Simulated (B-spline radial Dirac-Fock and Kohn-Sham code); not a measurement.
**Electron momentum distribution of Lr³⁷⁺: Compton profiles**

System: Lr³⁷⁺ in the configuration [Kr] 4d10 4f14 5s2 5p4.

Calculated with an atomic code on a B-spline grid, using the impulse approximation on relativistic Hartree-Fock (Dirac-Fock) wave functions, averaged over the configuration. pz is in atomic units of momentum; subshell profiles are per electron, for a selection of subshells; open shells are spread over both j values by their weights.

| pz | J total | J 3s1/2 | J 3p1/2 | J 3d3/2 | J 5p3/2 |
| --- | --- | --- | --- | --- | --- |
| 0 | 2.986 | 0.0490 | 0.0283 | 0.0210 | 0.115 |
| 0.4 | 2.976 | 0.0489 | 0.0283 | 0.0210 | 0.115 |
| 0.5 | 2.971 | 0.0489 | 0.0283 | 0.0210 | 0.115 |
| 0.6 | 2.964 | 0.0488 | 0.0283 | 0.0210 | 0.115 |
| 0.8 | 2.947 | 0.0486 | 0.0283 | 0.0210 | 0.115 |
| 1 | 2.924 | 0.0484 | 0.0283 | 0.0210 | 0.114 |
| 1.2 | 2.897 | 0.0482 | 0.0283 | 0.0210 | 0.113 |
| 1.4 | 2.866 | 0.0479 | 0.0283 | 0.0210 | 0.112 |
| 1.6 | 2.830 | 0.0475 | 0.0283 | 0.0210 | 0.109 |
| 1.8 | 2.790 | 0.0472 | 0.0283 | 0.0210 | 0.106 |
| 2 | 2.747 | 0.0467 | 0.0283 | 0.0210 | 0.102 |
| 2.5 | 2.628 | 0.0455 | 0.0283 | 0.0210 | 0.0896 |
| 3 | 2.499 | 0.0441 | 0.0283 | 0.0210 | 0.0735 |
| 4 | 2.254 | 0.0406 | 0.0281 | 0.0210 | 0.0411 |
| 5 | 2.051 | 0.0366 | 0.0278 | 0.0209 | 0.0209 |
| 7 | 1.708 | 0.0278 | 0.0267 | 0.0208 | 0.0139 |
| 10 | 1.181 | 0.0159 | 0.0233 | 0.0202 | 0.00750 |
| 15 | 0.6254 | 0.00562 | 0.0146 | 0.0172 | 0.00171 |
| 20 | 0.3669 | 0.00375 | 0.00700 | 0.0124 | 0.00129 |
| 30 | 0.1518 | 0.00304 | 0.00138 | 0.00467 | 0.000174 |
| 40 | 0.07536 | 0.00126 | 0.000995 | 0.00148 | 0.000121 |
| 60 | 0.02557 | 0.000150 | 0.000690 | 0.000163 | 5.75e-05 |
| 100 | 0.006492 | 9.83e-05 | 0.000142 | 5.19e-06 | 5.57e-06 |

J(0) = 2.986. The 5s1/2 subshell gives the largest part, 11 %.

Mean momentum ⟨p⟩ by subshell (a.u.): 1s1/2 142, 2s1/2 50.0, 2p1/2 64.2, 2p3/2 47.3, 3s1/2 24.2, 3p1/2 28.7, 3p3/2 23.7, 3d3/2 28.4, 3d5/2 27.1, 4s1/2 13.2, 4p1/2 14.8, 4p3/2 12.8, 4d3/2 14.6, 4d5/2 14.0, 4f5/2 15.6, 4f7/2 15.4, 5s1/2 7.77, 5p1/2 8.47, 5p3/2 7.69.
